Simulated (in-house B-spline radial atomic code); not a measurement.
Orbital energies and mean radii along the 50-electron series, configuration 1s2 2s2 2p6 3s2 3p6 3d10 4s2 4p6 4d10 4f5/2(4). The effective charge is n√(-2ε), a non-relativistic measure. Computed with a radial B-spline atomic code at the basis-set limit: Dirac-Hartree-Fock, jj configuration that fills j = l - 1/2 first, finite nuclei.

For ions that NIST doesn't list, the configuration is carried over from the isoelectronic series.

| ion | Z | energy of 4d3/2 (Eh) | mean radius of 4d3/2 (bohr) | energy of 3d5/2 (Eh) | mean radius of 3d5/2 (bohr) | effective charge of 4d3/2 |
| --- | --- | --- | --- | --- | --- | --- |
| Ds60+ | 110 | -160.46 | 0.24573 | -331.69 | 0.11184 | 71.657 |
| Rg61+ | 111 | -165.23 | 0.24247 | -340.29 | 0.11063 | 72.715 |
| Cn62+ | 112 | -170.08 | 0.23929 | -349 | 0.10944 | 73.774 |
| Fl64+ | 114 | ? | ? | ? | ? | ? |
| Mc65+ | 115 | -185.06 | 0.23018 | -375.77 | 0.10601 | 76.953 |
| Lv66+ | 116 | ? | ? | ? | ? | ? |
| Ts67+ | 117 | -195.41 | 0.22445 | -394.15 | 0.10384 | 79.076 |
| Og68+ | 118 | -200.69 | 0.22168 | -403.51 | 0.10279 | 80.139 |

(1) Fill in the row of Fl64+.

(2) Fill in the row of Lv66+.

(3) How does the screening of 4d3/2 change?

## Answers

(1) energy of 4d3/2 (Eh): -179.99; mean radius of 4d3/2 (bohr): 0.23315; energy of 3d5/2 (Eh): -366.74; mean radius of 3d5/2 (bohr): 0.10713; effective charge of 4d3/2: 75.893.

(2) energy of 4d3/2 (Eh): -190.2; mean radius of 4d3/2 (bohr): 0.22729; energy of 3d5/2 (Eh): -384.91; mean radius of 3d5/2 (bohr): 0.10492; effective charge of 4d3/2: 78.014.

(3) Z less the effective charge goes from 38.34 at Z = 110 to 37.86 at Z = 118.

Time and hardware: 8 timed runs behind this took 0.45 to 1.3 s of wall time each (median 0.69 s), on one thread (processor not recorded).
